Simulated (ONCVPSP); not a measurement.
# Cutoff test, selenium, ONCV

```json
{
 "Element": "selenium (Se)",
 "Generator": "ONCVPSP 4.0.1",
 "Type": "optimised norm-conserving Vanderbilt (ONCV)",
 "Functional": "BLYP",
 "Relativity": "scalar-relativistic",
 "Frozen core": "[Ar] 3d10",
 "Valence charge": "6",
 "Reference configuration": "4s1.75 4p4.25",
 "Partial waves": "4s: rc 1.55 bohr, ncon 3, nbas 7, qcut 4.4 1/bohr, 2 projectors, debl 3.6 Ha; 4p: rc 2.00 bohr, ncon 4, nbas 7, qcut 4.9 1/bohr, 1 projector; d scattering state at 0.31 Ha: rc 2.00 bohr, ncon 4, nbas 8, qcut 5.2 1/bohr, 2 projectors, debl 1.9 Ha",
 "Local potential": "polynomial inside 1.00 bohr (lpopt 5, dvloc0 4 Ha)",
 "Core correction": "Teter function fitted to the true core (icmod 2), fcfact 0.4"
}
```

**Question.** For each optimised wave give the share of its norm inside rc, the residual kinetic energy above qcut (Ha) and the cutoffs (Ha) for errors of 10, 1, 0.1 and 0.01 mHa per electron.

**Answer.**

| wave | norm inside rc | residual KE | 10 mHa | 1 mHa | 0.1 mHa | 0.01 mHa |
| --- | --- | --- | --- | --- | --- | --- |
| 4s | 0.403 | 1.7e-03 | 7.2 | 12.1 | 53.1 | 98.4 |
| s projector 2 | 0.091 | 1.2e-02 | 9.8 | 20.0 | 54.7 | 69.5 |
| 4p | 0.439 | 1.0e-04 | 2.9 | 8.4 | 12.1 | 32.9 |
| d projector 1 | 0.177 | 6.2e-05 | 3.9 | 7.8 | 12.3 | 50.8 |
| d projector 2 | 0.157 | 5.8e-03 | 10.9 | 49.0 | 76.0 | 95.1 |

The occupied waves need 12 Ha and 53 Ha for 1 and 0.1 mHa. The cutoffs count occupied waves only; projector 2 of the d channel, the hardest unoccupied one, needs 49 Ha at the loose tolerance. Note: no bound ghost flagged; GHOST(+) flagged for s at 106.3 eV.

The ONCVPSP run behind this took 3.5 s on one thread (processor not recorded).
